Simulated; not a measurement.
The numbers below are computed, except where a source is named.
Species: No2+. Configuration: [Rn] 5f14. Code: a radial shooting solver on a logarithmic mesh with Libxc functionals. Model: Dirac Kohn-Sham, PBE, spin-unpolarised, spherical densities, finite nucleus; Fermi nuclear charge, rms radius 5.9 fm (estimated from 0.836 A^(1/3) + 0.57 fm).

X-ray form factor f0, the Fourier transform of the density (f0(0) = 100):

| sin(theta)/lambda (1/angstrom) | f0 (electrons) |
|---|---|
| 0.05 | 99.068 |
| 0.1 | 96.434 |
| 0.15 | 92.521 |
| 0.2 | 87.850 |
| 0.25 | 82.897 |
| 0.3 | 78.010 |
| 0.4 | 69.154 |
| 0.5 | 61.828 |
| 0.6 | 55.848 |
| 0.8 | 46.747 |
| 1 | 40.131 |
| 1.25 | 33.886 |
| 1.5 | 28.874 |
| 2 | 21.147 |

Cost: the calculation behind this took 0.18 s of wall time on one thread (processor not recorded).
